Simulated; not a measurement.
C2H4FNSi can be A, `FC1C=N[SiH2]1`, or B, `FC1=C([SiH3])N1`.

Calculated with an electronic-structure code (gas phase, PBE0-D4/def2-TZVP geometries, no zero-point term in ΔE). CCSD(T)/CBS adds triple-zeta CCSD(T) − MP2 to the extrapolated MP2 energy (def2 sets, frozen cores). DFT in def2-TZVPP. B3LYP here is the variant with VWN-RPA as its local correlation; programs differ in this.

**Question.** Which is lower in electronic energy at CCSD(T)/CBS, and by how much? (Estimate.)

**Answer.** The calculation gave: A, by 238.6 kJ/mol.

**Question.** Give E(B) − E(A) in kJ/mol with BLYP-D4, LDA (SPW92), CCSD/def2-TZVPP, B3LYP-D4, CCSD(T)/def2-TZVPP, B2PLYP, ωB97M-V. (Best estimate.)

**Answer.** The calculation gave: BLYP-D4 213.3, LDA (SPW92) 220.4, CCSD/def2-TZVPP 243.1, B3LYP-D4 227.8, CCSD(T)/def2-TZVPP 236.4, B2PLYP 230.3, ωB97M-V 241.1. None reverses the order clearly.

**Question.** Does the order hold for the free energy at 298.15 K (harmonic terms from PBE0-D4)? (Estimate.)

**Answer.** The program gave: Yes: G(B) − G(A) = +223.0 kJ/mol.

Largest T1 diagnostic: 0.014.

From r2SCAN to r2SCAN0 (25 % exact exchange), in def2-TZVPP and without D4, E(B) − E(A) moves by +12.9 kJ/mol. Leaving LDA and LC-ωPBE aside and taking each functional with its dispersion term where it has one, the values, not all of them listed here, spread over 34.6 kJ/mol, from BLYP-D4 to BHLYP-D4. LDA lies +6.5 kJ/mol from PBE without D4.

Wall times of runs on species here (9 atoms): BLYP-D4/def2-TZVPP single point (2 runs), 2.2 to 2.8 s each; BHLYP-D4/def2-TZVPP single point (2 runs), 3.3 to 4.1 s each; wB97M-V/def2-TZVPP single point (2 runs), 12 to 17 s each; PBE0-D4/def2-TZVP vibrational analysis (2 runs), 2.4 to 3 min each. They ran on 2 threads of AMD EPYC 7B13 or Arm Neoverse V1. The hosts were shared, so the times are rough. The program was a development build.
